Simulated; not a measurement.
Reactions of C4H3F5, SMILES `FC(=CC(F)F)C(F)F`.

Computed with an electronic-structure code on PBE0-D4/def2-TZVP structures; ΔE is electronic, products minus reactants. CBS: MP2 limit from def2 TZ/QZ plus the TZ coupled-cluster correction, frozen cores. This one scheme is used for every species. Double bonds are as drawn, so ΔE can hold a change between cis and trans. Each species was taken in one conformer, which may not be the lowest.

```tsv
reaction	CCSD(T)/CBS(def2) (kJ/mol)
`F/C(=C/C(F)F)C(F)F` + HCl → `F/C(Cl)=C\C(F)F` + `FCF`	28
`F/C(=C/C(F)F)C(F)F` + H–F → `F/C=C(\F)C(F)F` + `FCF`	71
`F/C(=C/C(F)F)C(F)F` → `F[C@@H]1[C@@H](F)C(F)(F)[C@H]1F`	26
`F/C(=C/C(F)F)C(F)F` + H₂ → `C=C(F)C(F)F` + `FCF`	-55
`F/C(=C/C(F)F)C(F)F` → `FC1CC(F)(F)C1(F)F`	?
`F/C(=C/C(F)F)C(F)F` + `C#N` → `N#CC(F)F` + `F/C=C/C(F)F`	?
```

(1) Fill in the missing values. (Estimate.)

Largest T1 diagnostic: 0.014, for `C#N`.

Answers

(1) The calculation gave: `F/C(=C/C(F)F)C(F)F` → `FC1CC(F)(F)C1(F)F`: -8.5 kJ/mol; `F/C(=C/C(F)F)C(F)F` + `C#N` → `N#CC(F)F` + `F/C=C/C(F)F`: +13.6 kJ/mol.

Wall times of runs on species here: PBE0-D4/def2-TZVP vibrational analysis (13 runs), 0.15 s to 2.9 min each. They ran on 2 to 4 threads of various AMD EPYC, Arm Neoverse and Intel Xeon processors (where recorded), plus one NVIDIA H100 GPU for 3 of the runs. Some shared hosts and GPUs; development build.
